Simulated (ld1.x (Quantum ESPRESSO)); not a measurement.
u(r) = r·R(r): atom against pseudo-atom (astatine)

Columns: radius, all-electron u(r) and pseudo u(r) of the 6s shell (level -19.37 eV) of astatine in the configuration [Xe] 4f14 5d10 6s2 6p5; PBE, scalar-relativistic, TM semilocal scheme, ld1.x (Quantum ESPRESSO) 7.5.

| r (bohr) | all-electron | pseudo |
| --- | --- | --- |
| 0.115 | 0.2046 | -0.0260 |
| 0.230 | -0.2029 | -0.0534 |
| 0.345 | -0.2069 | -0.0835 |
| 0.460 | 0.1644 | -0.1180 |
| 0.575 | 0.4111 | -0.1587 |
| 0.690 | 0.4193 | -0.2079 |
| 0.805 | 0.2579 | -0.2681 |
| 0.920 | 0.0210 | -0.3417 |
| 1.035 | -0.2228 | -0.4295 |
| 1.150 | -0.4357 | -0.5292 |
| 1.265 | -0.6025 | -0.6327 |
| 1.380 | -0.7210 | -0.7265 |
| 1.495 | -0.7958 | -0.7961 |
| 1.610 | -0.8342 | -0.8342 |
| 1.725 | -0.8440 | -0.8440 |
| 1.840 | -0.8318 | -0.8318 |
| 1.955 | -0.8040 | -0.8040 |
| 2.070 | -0.7652 | -0.7652 |
| 2.185 | -0.7196 | -0.7196 |
| 2.300 | -0.6700 | -0.6700 |
| 2.415 | -0.6188 | -0.6188 |
| 2.530 | -0.5676 | -0.5676 |
| 2.645 | -0.5177 | -0.5177 |
| 2.760 | -0.4699 | -0.4699 |
| 2.875 | -0.4248 | -0.4248 |
| 2.990 | -0.3826 | -0.3826 |

Problem. How many radial nodes do the two functions have?

Solution. The all-electron 6s function has n − l − 1 = 5 (the table is too coarse to show those close to the nucleus); the pseudo-wave has 0, since the states of the same l below it are removed with the core.

Problem. At about which radius was the pseudo-wave matched?

Solution. 1.60 bohr, where the columns begin to agree (steps of 0.12 bohr).

Problem. Where does each function peak?

Solution. Outermost all-electron maximum near 1.73 bohr, pseudo maximum near 1.73 bohr (to the table’s step).

Problem. Is the pseudo-wave norm-conserving?

Solution. Yes: the TM semilocal scheme keeps the norm inside the radius equal to the all-electron one, which fixes the energy derivative of the logarithmic derivative at the level.

Cost: the calculation behind this took 1.6 s on one thread (processor not recorded).
